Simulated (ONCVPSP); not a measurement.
## Logarithmic derivatives: Cm (Z = 96), ONCV

| Item | Value |
| --- | --- |
| Element | Cm (Z = 96) |
| Generator | ONCVPSP 4.0.1 |
| Type | optimised norm-conserving Vanderbilt (ONCV) |
| Functional | BLYP |
| Relativity | scalar-relativistic |
| Frozen core | [Xe] 4f14 5d10 |
| Valence charge | 18 |
| Reference configuration | 5f7 6s2 6p6 6d1.5 7s1.5 |
| Partial waves | 6s+7s: rc 2.20 bohr, ncon 3, nbas 7, qcut 4.6 1/bohr, 2 projectors; 6p: rc 2.10 bohr, ncon 3, nbas 6, qcut 7.8 1/bohr, 2 projectors, debl 0.8 Ha; 6d: rc 2.90 bohr, ncon 3, nbas 7, qcut 3.5 1/bohr, 2 projectors, debl 2 Ha; 5f: rc 1.05 bohr, ncon 4, nbas 8, qcut 12 1/bohr, 2 projectors, debl 4 Ha |
| Local potential | polynomial inside 0.85 bohr (lpopt 1, dvloc0 3 Ha) |
| Core correction | none |

In the p channel the program set the typed energies aside and used -0.932, 0.250 Ha.

The phase is arctan(r·R′/R) of the radial function R(r), unwrapped; energies in Ha, scanned from -4 to 5 Ha. A pole is an energy at which the radial function vanishes at the test radius. The pseudo phase is shifted by a multiple of π to meet the all-electron one at the reference energy, and phase errors are pseudo minus all-electron; the curves can meet again beyond the range given. Levels narrower than the energy grid can be missing from the lists of poles.

```tsv
channel	radius (bohr)	reference energy (Ha)	poles, all-electron	poles, pseudo	unbroken range about the reference energy with phases within 0.05 rad	phase error 1 Ha above the reference energy (rad)
s	2.23	-0.16	-1.82, 3.75	-1.82, 3.11	below 3.1	-0.010
p	2.13	-0.93	-0.17	-0.17	the whole range	-0.000
d	2.94	-0.06	0.44, 3.50	0.44, 3.53	below 4.9	+0.001
f	1.06	-0.23	4.48	4.48	the whole range	-0.000
```

Note: ghosts flagged at negative energy: s at -289.0 eV, p at -157.8 eV; GHOST(+) flagged for d at 80.0 eV. A true bound ghost makes a file unfit for plane-wave use.

Phases in the s channel:

```json
{"E (Ha)": "-3.98", "all-electron": "1.330", "pseudo": "1.330"}
{"E (Ha)": "-3.74", "all-electron": "1.312", "pseudo": "1.312"}
{"E (Ha)": "-3.50", "all-electron": "1.289", "pseudo": "1.289"}
{"E (Ha)": "-3.26", "all-electron": "1.257", "pseudo": "1.257"}
{"E (Ha)": "-3.02", "all-electron": "1.208", "pseudo": "1.208"}
{"E (Ha)": "-2.78", "all-electron": "1.121", "pseudo": "1.120"}
{"E (Ha)": "-2.54", "all-electron": "0.902", "pseudo": "0.901"}
{"E (Ha)": "-2.30", "all-electron": "-0.127", "pseudo": "-0.128"}
{"E (Ha)": "-2.06", "all-electron": "-1.318", "pseudo": "-1.318"}
{"E (Ha)": "-1.82", "all-electron": "-1.573", "pseudo": "-1.573"}
{"E (Ha)": "-1.58", "all-electron": "-1.679", "pseudo": "-1.679"}
{"E (Ha)": "-1.34", "all-electron": "-1.747", "pseudo": "-1.747"}
{"E (Ha)": "-1.10", "all-electron": "-1.805", "pseudo": "-1.805"}
{"E (Ha)": "-0.86", "all-electron": "-1.864", "pseudo": "-1.864"}
{"E (Ha)": "-0.62", "all-electron": "-1.934", "pseudo": "-1.934"}
{"E (Ha)": "-0.38", "all-electron": "-2.026", "pseudo": "-2.026"}
{"E (Ha)": "-0.14", "all-electron": "-2.163", "pseudo": "-2.163"}
{"E (Ha)": "0.10", "all-electron": "-2.386", "pseudo": "-2.386"}
{"E (Ha)": "0.34", "all-electron": "-2.773", "pseudo": "-2.775"}
{"E (Ha)": "0.58", "all-electron": "-3.338", "pseudo": "-3.345"}
{"E (Ha)": "0.82", "all-electron": "-3.833", "pseudo": "-3.843"}
{"E (Ha)": "1.06", "all-electron": "-4.130", "pseudo": "-4.141"}
{"E (Ha)": "1.30", "all-electron": "-4.301", "pseudo": "-4.312"}
{"E (Ha)": "1.54", "all-electron": "-4.408", "pseudo": "-4.420"}
{"E (Ha)": "1.78", "all-electron": "-4.480", "pseudo": "-4.494"}
{"E (Ha)": "2.02", "all-electron": "-4.533", "pseudo": "-4.548"}
{"E (Ha)": "2.26", "all-electron": "-4.573", "pseudo": "-4.591"}
{"E (Ha)": "2.50", "all-electron": "-4.605", "pseudo": "-4.628"}
{"E (Ha)": "2.74", "all-electron": "-4.631", "pseudo": "-4.661"}
{"E (Ha)": "2.98", "all-electron": "-4.654", "pseudo": "-4.693"}
{"E (Ha)": "3.22", "all-electron": "-4.674", "pseudo": "-4.729"}
{"E (Ha)": "3.46", "all-electron": "-4.692", "pseudo": "-4.778"}
{"E (Ha)": "3.70", "all-electron": "-4.709", "pseudo": "-4.867"}
{"E (Ha)": "3.94", "all-electron": "-4.725", "pseudo": "-5.195"}
{"E (Ha)": "4.18", "all-electron": "-4.741", "pseudo": "-7.247"}
{"E (Ha)": "4.42", "all-electron": "-4.757", "pseudo": "-7.641"}
{"E (Ha)": "4.66", "all-electron": "-4.774", "pseudo": "-7.734"}
{"E (Ha)": "4.90", "all-electron": "-4.791", "pseudo": "-7.779"}
```

The ONCVPSP run behind this took 11 s of wall time on one thread (processor not recorded).
